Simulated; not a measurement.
Lu2+, 69 electrons, occupied as [Xe] 4f14 6s1.

Method: scalar-relativistic Kohn-Sham, LDA (Slater exchange, Perdew-Wang correlation), spin-polarised, spherical densities, finite nucleus; open shells are filled with parallel spins first (spin-orbit coupling, left out, can overturn this in heavy ions); Fermi nuclear charge, rms radius 5.37 fm; computed with a radial shooting solver on a logarithmic mesh with Libxc functionals.

Energy parts (eV):
total: -395978.13
kinetic: 432442.73
electron-nucleus: -974713.98
Hartree: 154207.37
exchange-correlation: -7914.25

Orbitals (lengths in bohr, moments of r in powers of bohr):
| orbital | occ. | eigenvalue (eV) | <r^4> |
|---|---|---|---|
| 1s up | 1 | -63187.95 | 7.089e-07 |
| 1s down | 1 | -63187.94 | 7.089e-07 |
| 2s up | 1 | -10772.38 | 0.0001084 |
| 2s down | 1 | -10772.37 | 0.0001084 |
| 2p up | 3 | -9485.092 | 0.00008353 |
| 2p down | 3 | -9485.083 | 0.00008353 |
| 3s up | 1 | -2454.097 | 0.004039 |
| 3s down | 1 | -2454.091 | 0.004039 |
| 3p up | 3 | -2067.631 | 0.004295 |
| 3p down | 3 | -2067.626 | 0.004295 |
| 3d up | 5 | -1602.112 | 0.003337 |
| 3d down | 5 | -1602.105 | 0.003337 |
| 4s up | 1 | -501.7797 | 0.09723 |
| 4s down | 1 | -501.7705 | 0.09722 |
| 4p up | 3 | -374.8667 | 0.1296 |
| 4p down | 3 | -374.8549 | 0.1296 |
| 4d up | 5 | -209.1294 | 0.1988 |
| 4d down | 5 | -209.1126 | 0.1987 |
| 4f up | 7 | -27.2353 | 1.367 |
| 4f down | 7 | -27.1933 | 1.320 |
| 5s up | 1 | -78.6828 | 3.518 |
| 5s down | 1 | -78.5987 | 3.491 |
| 5p up | 3 | -49.1058 | 7.361 |
| 5p down | 3 | -48.9455 | 7.188 |
| 5d up | 0 | -17.3530 | 55.65 |
| 5d down | 0 | -16.7544 | 52.66 |
| 5f up | 0 | -4.7564 | 2436 |
| 5f down | 0 | -4.3841 | 3474 |
| 6s up | 1 | -18.3008 | 150.3 |
| 6s down | 0 | -17.3215 | 156.1 |
| 6p up | 0 | -12.7679 | 340.2 |
| 6p down | 0 | -11.8930 | 382.1 |
| 7s up | 0 | -7.1708 | 2502 |
| 7s down | 0 | -6.9363 | 2760 |

The highest occupied level is 6s up at -18.301 eV. The electron density at the nucleus is 1.172e+06 e/bohr^3 (large components only). The spin density at the nucleus is 77.13 e/bohr^3 (1s 0.25, 2s 0.06, 3s 0.05, 4s -0.07, 5s -0.90, 6s 77.73). Summed over all electrons, <r^2> = 42.45 bohr^2, which gives a Langevin (diamagnetic) susceptibility term of -33.6 x 10^-6 cm^3/mol.

Timing: the run behind this needed 6.1 s on one thread (processor not recorded).
